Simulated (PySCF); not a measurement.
CH3Be, charge -1, singlet, at a GFN2-xTB geometry of the parent state (such geometries of metal compounds can be far from the true shape) (a state made from the parent by changing its charge) (in this run its highest filled SCF level lies above zero, so its values depend strongly on the basis, on diffuse functions most of all); B3LYP/def2-SVP (PySCF).

PySCF was given this input:
```python
from pyscf import gto, scf, dft

mol = gto.Mole()
mol.atom = '''
    Be   -0.90817674   -0.55777950   -0.75170537
    C     0.30312316    0.18617069    0.25089754
    H     0.87268729   -0.53036653    0.84575680
    H    -0.10734194    0.89666248    0.97090187
    H     1.04862262    0.74779794   -0.31522242
'''
mol.basis = 'def2-svp'
mol.charge = -1
mol.verbose = 4
mol.build()

mf = dft.RKS(mol)
mf.xc = 'b3lyp'
mf.kernel()
```

The log (banner, timings and long lists left out):

```
PySCF version 2.14.0

[INPUT] verbose = 4
[INPUT] num. atoms = 5
[INPUT] num. electrons = 14
[INPUT] charge = -1
[INPUT] spin (= nelec alpha-beta = 2S) = 0
[INPUT] symmetry False subgroup None
[INPUT] Mole.unit = angstrom
[INPUT] Symbol           X                Y                Z      unit          X                Y                Z       unit  Magmom
[INPUT]  1 Be    -0.908176740000  -0.557779500000  -0.751705370000 AA   -1.716205311300  -1.054050492897  -1.420517275665 Bohr   0.0
[INPUT]  2 C      0.303123160000   0.186170690000   0.250897540000 AA    0.572819754413   0.351811616521   0.474127635927 Bohr   0.0
[INPUT]  3 H      0.872687290000  -0.530366530000   0.845756800000 AA    1.649139970489  -1.002247487336   1.598248719989 Bohr   0.0
[INPUT]  4 H     -0.107341940000   0.896662480000   0.970901870000 AA   -0.202846868279   1.694446513373   1.834738628128 Bohr   0.0
[INPUT]  5 H      1.048622620000   0.747797940000  -0.315222420000 AA    1.981609559824   1.413133303114  -0.595684042123 Bohr   0.0

nuclear repulsion = 19.595386953289
number of shells = 20
number of NR pGTOs = 64
number of NR cGTOs = 38
basis = def2-svp
ecp = {}

******** <class 'pyscf.dft.rks.RKS'> ********
method = RKS
initial guess = minao
damping factor = 0
level_shift factor = 0
DIIS = <class 'pyscf.scf.diis.CDIIS'>
diis_start_cycle = 1
diis_space = 8
diis_damp = 0
SCF conv_tol = 1e-09
SCF conv_tol_grad = None
SCF max_cycles = 50
direct_scf = True
direct_scf_tol = 1e-13
XC library pyscf.dft.libxc version 7.1.2
    S. Lehtola, C. Steigemann, M. J. T. Oliveira, and M. A. L. Marques,  SoftwareX 7, 1–5 (2018)
XC functionals = b3lyp
    P. J. Stephens, F. J. Devlin, C. F. Chabalowski, and M. J. Frisch,  J. Phys. Chem. 98, 11623 (1994)
radial grids:
    Treutler-Ahlrichs [JCP 102, 346 (1995); DOI:10.1063/1.469408] (M4) radial grids

becke partition: Becke, JCP 88, 2547 (1988); DOI:10.1063/1.454033
pruning grids: <function nwchem_prune>
grids dens level: 3
symmetrized grids: False
atomic radii adjust function: <function treutler_atomic_radii_adjust>
small_rho_cutoff = 0
Set gradient conv threshold to 3.16228e-05
Initial guess from minao.
tot grids = 57264
init E= -54.5032942410573
  HOMO = -0.154344533999051  LUMO = -0.0437273587671641  gap/eV = 3.01005
cycle= 1 E= -54.4700122514369  delta_E= 0.0333  |g|= 0.486  |ddm|=    2
  HOMO = 0.133709836398263  LUMO = 0.22704039513087  gap/eV = 2.53965
cycle= 2 E= -54.4426706552821  delta_E= 0.0273  |g|= 0.608  |ddm|= 2.44
  HOMO = 0.0789867345874344  LUMO = 0.187853925250116  gap/eV = 2.96243
cycle= 3 E= -54.557059857057  delta_E= -0.114  |g|= 0.0333  |ddm|= 1.17
  HOMO = 0.0633359927444652  LUMO = 0.175888955639547  gap/eV = 3.06272
cycle= 4 E= -54.5576645115091  delta_E= -0.000605  |g|= 0.0112  |ddm|= 0.219
  HOMO = 0.0656707903392153  LUMO = 0.177763680833465  gap/eV = 3.05020
cycle= 5 E= -54.5577368000401  delta_E= -7.23e-05  |g|= 0.000856  |ddm|= 0.0525
  HOMO = 0.0658169898093699  LUMO = 0.177869740830123  gap/eV = 3.04911
cycle= 6 E= -54.5577370387846  delta_E= -2.39e-07  |g|= 0.000178  |ddm|= 0.00394
  HOMO = 0.0657377219404416  LUMO = 0.177812357440142  gap/eV = 3.04971
cycle= 7 E= -54.5577370614204  delta_E= -2.26e-08  |g|= 7.79e-06  |ddm|= 0.00114
  HOMO = 0.0657374482755531  LUMO = 0.177811091395499  gap/eV = 3.04968
cycle= 8 E= -54.5577370614611  delta_E= -4.07e-11  |g|= 1.42e-06  |ddm|= 5.99e-05
  HOMO = 0.0657377634476632  LUMO = 0.177811391551346  gap/eV = 3.04968
Extra cycle  E= -54.5577370614612  delta_E= -1.28e-13  |g|= 1.65e-06  |ddm|= 6.3e-06
converged SCF energy = -54.5577370614612
```
